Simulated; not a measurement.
Input (wB97X/def2-TZVPD):

Input:
```yaml
crystal:
  periodic: [false, false, false]
  atoms:
    - {symbol: Ga, position_ang: [-0.03948009, -0.00409628, 0.01789663]}
    - {symbol: H, position_ang: [1.06030992, -0.38010390, 1.15746597]}
    - {symbol: H, position_ang: [0.12278560, 1.53990398, -0.47125681]}
    - {symbol: H, position_ang: [0.04078718, -1.03281531, -1.24100463]}
basis:
  gaussian:
    orbitals: def2-TZVPD
hamiltonian:
  xc: {name: wB97X}
```

End of the output:

```
integrals: 0.03 GiB planned
563 factors; their error is unknown
integrals: 0.06 GiB planned
204 factors; integrals over basis functions are off by at most 1.7e-5 eV
mean field: 0.26 GiB planned
mean field evaluation 1: about -52425.7964 eV, gradient 2.2e1 eV
mean field evaluation 2: about -52426.0773 eV, gradient 2.3e1 eV
mean field evaluation 4: about -52426.4565 eV, gradient 4.6e-1 eV
mean field evaluation 8: about -52426.5553 eV, gradient 3.1e-3 eV
mean field -52426.55528425 eV, -1926.6403707005 hartree, gradient 1.3e-5 eV, S^2 0.000000; 0 other end points of the search recorded, 0 dependent functions left out
reference -52426.55525464 eV, -1926.6403696125 hartree; 17, 17 occupied and 64, 64 virtual orbitals, 563 factors
Total energy: -52426.55525464 eV, -1926.6403696125 hartree
```
